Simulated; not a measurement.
`COC1O[SiH2]1` + H–F → `FC1O[SiH2]1` + CH₃OH  (substitution at a C–O bond)

Calculated with an electronic-structure code (gas phase, PBE0-D4/def2-TZVP geometries, no zero-point term in ΔE). CCSD(T)/CBS adds triple-zeta CCSD(T) − MP2 to the extrapolated MP2 energy (def2 sets, frozen cores). This one scheme is used for every species. Functionals use def2-TZVPP. B3LYP here is the variant with VWN-RPA as its local correlation; programs differ in this. HSE06 is defined as in plane-wave codes. One conformer a species, not always the lowest.

`COC1O[SiH2]1`:

```xyz
11

C    -1.328   -1.268    0.356
O    -0.283   -0.449    0.848
C    -0.006    0.608    0.029
O     0.696    0.253   -1.214
Si    1.705    1.146   -0.235
H    -1.046   -1.735   -0.592
H    -1.508   -2.039    1.104
H    -2.245   -0.683    0.211
H    -0.880    1.226   -0.197
H     2.059    2.503   -0.709
H     2.836    0.437    0.399
```

H–F:

Z-matrix (Å, degrees):
```
F
H 1 0.920
```

`FC1O[SiH2]1`:

Cartesian coordinates in Å:
```
F -1.613 -0.645 0.924
C -0.521 -0.739 0.120
O -0.602 0.113 -1.010
Si 0.652 0.644 -0.026
H -0.350 -1.785 -0.132
H 0.420 1.906 0.705
H 2.015 0.505 -0.580
```

CH₃OH:

```xyz
6

C     0.327   -0.139    0.025
O    -0.958    0.067   -0.516
H     0.827   -0.873   -0.609
H     0.291   -0.540    1.045
H     0.931    0.776    0.028
H    -1.418    0.709    0.028
```

| level | ΔE (kJ/mol) | difference from CCSD(T)/CBS |
| --- | --- | --- |
| PBE-D4 | 16.8 | -10.5 |
| revPBE-D4 | 20.6 | -6.7 |
| r2SCANh-D4 | 17.5 | -9.8 |
| HSE06-D4 | 18.9 | -8.4 |
| ωB97X-V | 16.9 | -10.4 |
| B2PLYP | 18.2 | -9.1 |
| revPBE | 7.4 | -19.9 |
| B3LYP | 9.8 | -17.5 |
| CAM-B3LYP | 12.1 | -15.2 |
| MP2/def2-QZVPP | 33.7 | 6.4 |
| CCSD(T)/CBS | 27.3 | 0 |

Largest T1 diagnostic among the species: 0.015.

At CCSD(T), def2-SVP lies −7.5 kJ/mol from the extrapolated value and def2-TZVPP −1.4 kJ/mol. From BLYP to BHLYP (50 % exact exchange), in def2-TZVPP and without D4, ΔE moves by +6.1 kJ/mol.

CCSD(T)/CBS has its own doubt, a few kJ/mol and more with outer-core shells, so smaller differences from it don't rank the levels.

Wall times of runs on species here (2 to 11 atoms): CCSD(T)/def2-SVP single point (4 runs), 0.15 to 3.7 s each; PBE0-D4/def2-TZVPP single point (4 runs), 0.15 to 2.2 s each; r2SCANh-D4/def2-TZVPP single point (4 runs), 0.45 to 3.9 s each; PBE0-D4/def2-TZVP relaxation (4 runs), 0.76 to 21 s each; CCSD(T)/def2-TZVPP single point (4 runs), 0.25 s to 1.9 min each; PBE0-D4/def2-TZVP vibrational analysis (4 runs), 1.2 s to 1.9 min each. They ran on 2 to 4 threads of Arm Neoverse V1 or Arm Neoverse V2 (where recorded). Some hosts were shared, and the program was a development build.
